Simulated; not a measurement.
Input (wB97X-V/def2-TZVPD):

Input:
```yaml
crystal:
  periodic: [false, false, false]
  atoms:
    - {symbol: Hg, position_ang: [-0.00000000, -0.00000000, -0.39797072]}
    - {symbol: Cl, position_ang: [0.00000000, 0.00000000, 1.87280339]}
basis:
  gaussian:
    orbitals: def2-TZVPD
hamiltonian:
  xc: {name: wB97X-V}
magnetization: {spin_polarized: true, initial_magnetization: 1}
```

Output:

```
Functional definition: wB97X-V
integrals: 0.04 GiB planned
710 factors; their error is unknown
integrals: 0.07 GiB planned
135 factors; integrals over basis functions are off by at most 6.8e-5 eV
mean field: 0.51 GiB planned
mean field evaluation 1: about -16695.6953 eV, gradient 1.3e1 eV
mean field evaluation 2: about -16696.1651 eV, gradient 1.3e1 eV
mean field evaluation 4: about -16696.7873 eV, gradient 5.9e-1 eV
mean field evaluation 8: about -16696.8333 eV, gradient 5.0e-2 eV
mean field evaluation 16: about -16696.8334 eV, gradient 1.5e-4 eV
mean field -16696.83335306 eV, -613.5973082048 hartree, gradient 4.2e-5 eV, S^2 0.756299; 0 other end points of the search recorded, 0 dependent functions left out
reference -16696.83335226 eV, -613.5973081756 hartree; 19, 18 occupied and 73, 74 virtual orbitals, 710 factors
Total energy: -16696.83335226 eV, -613.5973081756 hartree
```

This state (charge 0, doublet) is run at the relaxed geometry of the species with charge 1 and multiplicity 1.
